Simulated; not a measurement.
Reactions of `[OH][Sn][F]`.

Calculated with an electronic-structure code (gas phase, PBE0-D4/def2-TZVP geometries, no zero-point term in ΔE). CCSD(T)/CBS adds triple-zeta CCSD(T) − MP2 to the extrapolated MP2 energy (def2 sets, frozen cores). This one scheme is used for every species. Functionals use def2-TZVPP. def2 core potentials past Kr. For Br, Ga, Mg, Sn, Zr outer-core shells are correlated without core-valence functions, which leaves a few kJ/mol of doubt a bond. Scalar relativity is left out up to krypton. One conformer a species, not always the lowest.

| reaction | ωB97X-V (kcal/mol) | r2SCAN-D4 (kcal/mol) | B2PLYP (kcal/mol) |
| --- | --- | --- | --- |
| `[OH][Sn][F]` + `CCB(N)S` → `[NH2][Sn][F]` + `CCB(O)S` | 2.6 | 2.4 | 2.4 |
| `[OH][Sn][F]` + `C[CH](C)[Mg][OH]` → `[OH][Sn][OH]` + `C[CH](C)[Mg][F]` | -6.7 | -6.7 | -7.1 |
| `[OH][Sn][F]` + `S[Si](S)(S)S` → `[OH][Sn][SH]` + `F[Si](S)(S)S` | -15.4 | -16.4 | -17.3 |
| `[OH][Sn][F]` + `CC(C)O[SiH]` → `CC(C)[O][Sn][OH]` + `F[SiH]` | 6.7 | 7.6 | 6.4 |
| `[OH][Sn][F]` + CH₃OH → `C[O][Sn][F]` + H₂O | -2.3 | -2.4 | -2.4 |
| `[OH][Sn][F]` + `C[N](C)[Zr]([F])([F])[F]` → `C[N](C)[Sn][OH]` + `[F][Zr]([F])([F])[F]` | -9.8 | -10.3 | -9.8 |
| `[OH][Sn][F]` + `[OH][Ga]([SH])[O][SiH3]` → `[F][Sn][O][SiH3]` + `[OH][Ga]([OH])[SH]` | -3.0 | -2.5 | -3.0 |
| `[OH][Sn][F]` + `CC(C)C(=O)C(C)(C)C` → `C[CH](C)[Sn][F]` + `CC(C)(C)C(=O)O` | 16.4 | 16.0 | 16.3 |
| `[OH][Sn][F]` + NH₃ → `[NH2][Sn][OH]` + H–F | 18.0 | 18.1 | 17.6 |
| `[OH][Sn][F]` + `F[SiH](Br)N[SiH3]` → `[F][Sn][Br]` + `O[SiH](F)N[SiH3]` | -22.2 | -22.9 | -23.2 |

(1) Give the CCSD(T)/CBS values in the same order. (An estimate is asked.)

Largest T1 diagnostic: 0.018, for `[OH][Sn][F]`.

## Answers

(1) The program gave: 3.0, -6.7, -15.9, 5.5, -3.2, -9.6, -2.9, 18.0, 16.0, -22.1 kcal/mol.

Wall-clock times of runs on species here (2 to 25 atoms): PBE0-D4/def2-TZVPP single point (31 runs), 0.15 to 13 s each on 2 to 4 threads, plus one NVIDIA H100 GPU for 4 of the runs; PBE0-D4/def2-TZVP vibrational analysis (24 runs), 0.8 s to 4.2 min each on 2 to 4 threads, plus one NVIDIA H100 GPU for one of the runs. They ran on various AMD EPYC and Arm Neoverse processors (where recorded). Some hosts and some GPUs were shared, so the times are rough. The program was a development build.
